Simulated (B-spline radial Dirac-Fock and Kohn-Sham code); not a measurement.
X-ray scattering factor of Fr⁷⁸⁺

System: francium as Fr⁷⁸⁺, 1s2 2s2 2p5.

Method: Dirac-Fock densities. Computed with a radial B-spline solver. f₀ is the Fourier transform of the spherical electron density, S the Waller-Hartree incoherent function, and s = sin θ/λ. The electron scattering factor follows from the Mott-Bethe formula f_e = 0.023934 Å⁻¹·(Z − f₀)/s².

| s (Å⁻¹) | f₀ | S | f_e (Å) |
| --- | --- | --- | --- |
| 0 | 9.000 | 0.000 | – |
| 0.05 | 8.999 | 0.001 | 746.746 |
| 0.1 | 8.998 | 0.003 | 186.690 |
| 0.15 | 8.995 | 0.006 | 82.976 |
| 0.2 | 8.992 | 0.010 | 46.676 |
| 0.25 | 8.987 | 0.016 | 29.875 |
| 0.3 | 8.981 | 0.023 | 20.748 |
| 0.35 | 8.975 | 0.031 | 15.245 |
| 0.4 | 8.967 | 0.040 | 11.673 |
| 0.45 | 8.958 | 0.051 | 9.224 |
| 0.5 | 8.949 | 0.063 | 7.472 |
| 0.6 | 8.926 | 0.090 | 5.191 |
| 0.7 | 8.900 | 0.123 | 3.815 |
| 0.8 | 8.869 | 0.160 | 2.922 |
| 0.9 | 8.835 | 0.202 | 2.310 |
| 1 | 8.797 | 0.248 | 1.872 |
| 1.1 | 8.755 | 0.298 | 1.548 |
| 1.2 | 8.709 | 0.353 | 1.301 |
| 1.4 | 8.608 | 0.476 | 0.957 |
| 1.6 | 8.492 | 0.613 | 0.734 |
| 1.8 | 8.365 | 0.765 | 0.581 |
| 2 | 8.225 | 0.930 | 0.471 |
| 2.5 | 7.830 | 1.387 | 0.303 |
| 3 | 7.385 | 1.891 | 0.212 |
| 3.5 | 6.905 | 2.419 | 0.156 |
| 4 | 6.407 | 2.951 | 0.121 |
| 5 | 5.415 | 3.963 | 0.078 |
| 6 | 4.501 | 4.843 | 0.055 |

f₀ starts at the number of electrons, 9. The sum of ⟨r²⟩ over the electrons is 0.02803 bohr². For an ion f_e diverges as s goes to zero, because of the net charge.
